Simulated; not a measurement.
Calculated with an electronic-structure code (gas phase, PBE0-D4/def2-TZVP geometries, no zero-point term in ΔE). CBS: MP2 limit from def2 TZ/QZ plus the TZ coupled-cluster correction, frozen cores. DFT in def2-TZVPP. B3LYP here is the variant with VWN-RPA as its local correlation; programs differ in this. def2 core potentials past Kr. For Ga, I outer-core shells are correlated without core-valence functions, which leaves a few kJ/mol of doubt a bond. Scalar relativity is left out up to krypton. One conformer a species, not always the lowest.

`[F][GaH][I]` + `CC(C)N` → `CC(C)[NH][GaH][F]` + HI  (ligand exchange at a Ga–I bond)

```tsv
level	ΔE (eV)
B3LYP	0.92
HF/def2-QZVPP	1.08
```

Task: What does CCSD(T)/CBS give? (Best estimate.)

Result: Computed: +0.82 eV. The listed levels differ from it by 0.10, 0.26 eV.

Largest T1 diagnostic among the species: 0.013.

The D4 term adds −0.08 eV with B3LYP and −0.04 eV with PBE0; it sums over pairs of atoms, weighted by their polarisabilities, and B3LYP, whose exchange is more repulsive, gets the larger term. From PBE to PBE0 (25 % exact exchange), in def2-TZVPP and without D4, ΔE moves by +0.05 eV. In def2-TZVPP, CCSD(T) changes the Hartree–Fock value by −0.30 eV (the triples alone add −0.03 eV) and MP2 changes it by −0.26 eV.

CCSD(T)/CBS has its own doubt, a few kJ/mol and more with outer-core shells, so smaller differences from it don't rank the levels.

Wall times of runs on species here (2 to 15 atoms): PBE0-D4/def2-TZVPP single point (4 runs), 0.35 to 12 s each on 2 to 4 threads, plus one NVIDIA H100 GPU for one of the runs; PBE0-D4/def2-TZVP vibrational analysis (3 runs), 3.6 s to 1.7 min each on 2 to 4 threads. They ran on AMD EPYC 7R13 or Arm Neoverse V2 (where recorded). Some hosts and some GPUs were shared with other jobs. The program was a development build.
